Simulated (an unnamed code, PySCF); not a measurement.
BP86/def2-SVP against CAM-B3LYP for [MnH4]−. Each level is taken at its own relaxed geometries (PySCF for BP86/def2-SVP; the unnamed code for the rest; where no basis is named, def2-TZVPD; DFT functionals carry a dispersion term only where D3 is named; B3LYP without a tag has the VWN-RPA local term).

The structure compared is the lowest at CAM-B3LYP among those that both levels reach and that pass the checks made (modes over 15 cm⁻¹, clear bonding, no singlet with degenerate open orbitals and, where defined, T1 under 0.022 for singlets or 0.03 for open shells and <S²> within 0.1 of the pure value). Its geometry at CAM-B3LYP:

```xyz
5

Mn     0.0001     0.0000     0.0002
H      0.4494     0.7874     1.4086
H      1.4609    -0.8192    -0.0089
H     -1.4603     0.8199     0.0074
H     -0.4502    -0.7881    -1.4073
```
Charge -1, spin multiplicity 5.

| quantity | BP86/def2-SVP | BLYP/6-31G* | B3LYP/6-31G* | CAM-B3LYP | BP86/def2-SVP − CAM-B3LYP |
|---|---|---|---|---|---|
| mean Mn–H bond of the quintet (Å) | 1.690 | 1.692 | 1.683 | 1.675 | +0.015 |
| highest mode of the quintet (cm⁻¹) | 1555 | 1587 | 1616 | 1643 | -87 |
| harmonic zero-point energy of the quintet (kcal/mol) | 11.12 | 11.81 | 12.66 | 12.48 | -1.35 |

Open shells are unrestricted. Only some starts were tried; other isomers or loose complexes may lie lower. Multiplicity 1 is left out (<S²> = 1.999 at CAM-B3LYP). Multiplicity 3 is left out (<S²> = 3.017 at CAM-B3LYP). Modes are matched by rank, not by symmetry. The multiplicity alone is fixed; the levels may sit in different spatial states. CCSD(T) was run as well and its T1 diagnostic is 0.038 or more at all its ends: a warning sign that the checks above can't see in DFT.

CAM-B3LYP is itself an approximate functional, so these are differences between two approximations. Differences are taken before rounding.
Like structures have the same bonds, angles within 12° and torsions within 30°; open shells and d-metal species must also agree within 0.045 Å and 12 % in the top mode, and such a diatomic may not be both longer by over 0.015 Å and stiffer by over 3 % at one level, to screen out the grossest mismatches of electronic state.
Bonds are judged by distance (1.2 times the sum of covalent radii, 1.32 for bridging hydrogen, 1.5 where pieces are held stiffly; atoms across a flat four-ring of two O, N, S or halogen bridges, and doubly bridged s-block atoms, are not joined).
